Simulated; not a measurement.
Reactions of `FC(F)(F)COB(Cl)Cl`.

Computed with an electronic-structure code on PBE0-D4/def2-TZVP structures; ΔE is electronic, products minus reactants. CCSD(T)/CBS adds triple-zeta CCSD(T) − MP2 to the extrapolated MP2 energy (def2 sets, frozen cores). This one scheme is used for every species. Functionals use def2-TZVPP. No spin–orbit coupling; open shells (•) take unrestricted orbitals. Elements past krypton have def2 core potentials. For In, Ti outer-core shells are correlated without core-valence functions, which leaves a few kJ/mol of doubt a bond. Scalar relativity is left out up to krypton. Each species was taken in one conformer, which may not be the lowest. Close contacts that the SMILES don't draw, and that count in the energies: F···In 2.52 Å in `[F][In]([F])[O]CC(F)(F)F`.

```tsv
reaction	CCSD(T)/CBS(def2) (kcal/mol)
`FC(F)(F)COB(Cl)Cl` → `[CH2]C(F)(F)F`• + `[O]B(Cl)Cl`•	?
`FC(F)(F)COB(Cl)Cl` + `[F][Ti]([F])([F])[SH]` → `SB(Cl)Cl` + `FC(F)(F)C[O][Ti]([F])([F])[F]`	1.8
`FC(F)(F)COB(Cl)Cl` + `F[Si](F)(F)BCl` → `F[Si](F)(F)B(Cl)Cl` + `FC(F)(F)COBCl`	?
`FC(F)(F)COB(Cl)Cl` + `BN[SiH3]` → `FC(F)(F)COBCl` + `BN[SiH2]Cl`	-7.8
`FC(F)(F)COB(Cl)Cl` + `CCO` → `CCOC(F)(F)F` + `COB(Cl)Cl`	-3.3
`FC(F)(F)COB(Cl)Cl` + `O=C=[N][In]([F])[F]` → `O=C=NB(Cl)Cl` + `[F][In]([F])[O]CC(F)(F)F`	11.2
`FC(F)(F)COB(Cl)Cl` + H–F → `FB(Cl)Cl` + `OCC(F)(F)F`	-1.0
`FC(F)(F)COB(Cl)Cl` + CH₃OH → `COB(Cl)Cl` + `OCC(F)(F)F`	-3.2
`FC(F)(F)COB(Cl)Cl` + H₂S → `SB(Cl)Cl` + `OCC(F)(F)F`	?
```

(1) Fill in the missing values. (An estimate is asked.)

Largest T1 diagnostic: 0.025, for `[F][Ti]([F])([F])[SH]`.

## Answers

(1) The calculation gave: `FC(F)(F)COB(Cl)Cl` → `[CH2]C(F)(F)F`• + `[O]B(Cl)Cl`•: +97.6 kcal/mol; `FC(F)(F)COB(Cl)Cl` + `F[Si](F)(F)BCl` → `F[Si](F)(F)B(Cl)Cl` + `FC(F)(F)COBCl`: -3.4 kcal/mol; `FC(F)(F)COB(Cl)Cl` + H₂S → `SB(Cl)Cl` + `OCC(F)(F)F`: +12.8 kcal/mol.

Wall times of runs on species here (2 to 12 atoms): PBE0-D4/def2-TZVPP single point (22 runs), 0.15 to 17 s each on 2 to 4 threads, plus one NVIDIA H100 GPU for 5 of the runs; PBE0-D4/def2-TZVP vibrational analysis (21 runs), 1.2 s to 3.4 min each on 2 to 4 threads, plus one NVIDIA H100 GPU for 4 of the runs. They ran on various AMD EPYC, Arm Neoverse and Intel Xeon processors (where recorded). Some hosts and some GPUs were shared, and the program was a development build.
